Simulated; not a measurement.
Ideal-gas functions of C₂H₄GeO (`OC#[C][GeH3]`) at 400 K and 1 bar, from a frequency run at PBE0-D4/def2-TZVP.

Molar mass 116.66 g/mol, point group Cs (symmetry number 1), electronic degeneracy 1, moments of inertia 7.092, 340.556, 341.302 u Å². Harmonic wavenumbers (cm⁻¹, unscaled): 23, 125, 142, 417, 423, 469, 621, 624, 846, 880, 884, 1197, 1261, 2163, 2164, 2167, 2342, 3803.

Use S(trans) = R[1.5 ln M + 2.5 ln T − 1.1517]; rotational temperatures θ = 24.2544 K / I; S(rot) = R[ln(√π/σ · √(T³/θAθBθC)) + 1.5]; for each mode x = 1.438777 ν̃/T, S = R[x/(eˣ − 1) − ln(1 − e⁻ˣ)] and H = RT x/(eˣ − 1); 1 cm⁻¹ = 0.0119627 kJ/mol; R = 8.31446 J/(mol·K).

**Question.** By hand: the entropy, in J/(mol·K).

**Answer.** Translation 174.3. Rotation: θ = 3.42, 0.0712, 0.0711 K, giving 108.8. Vibration, mode by mode: 29.04, 15.03, 13.99, 5.68, 5.58, 4.89, 3.17, 3.14, 1.67, 1.52, 1.50, 0.60, 0.50, 0.03, 0.03, 0.03, 0.02, 0.00, in all 86.4. Electronic 0.0. Sum 369.5 J/(mol·K).

**Question.** By hand: H − E and G − E in kJ/mol, counted from the electronic energy.

**Answer.** Zero-point energy ½ × 20551 × 0.0119627 = 122.9; thermal vibration 16.1; translation, rotation and pV give 4 RT = 13.3. H − E = 152.3 kJ/mol, and G − E = 152.3 − 400 × 369.5/1000 = 4.5 kJ/mol.

Vibration gives 23 % of the entropy, 58.1 J/(mol·K) of it from the modes under 150 cm⁻¹: soft modes count most, and the harmonic formula is weakest for them. The sum counts one conformer and one mirror image; others add a mixing term.

Wall-clock times of runs on this molecule (8 atoms): PBE0-D4/def2-TZVP relaxation, 25 s; PBE0-D4/def2-TZVP vibrational analysis, 2.1 min. They ran on 2 threads of Arm Neoverse V2. The hosts were shared, so the times are rough. The program was a development build.
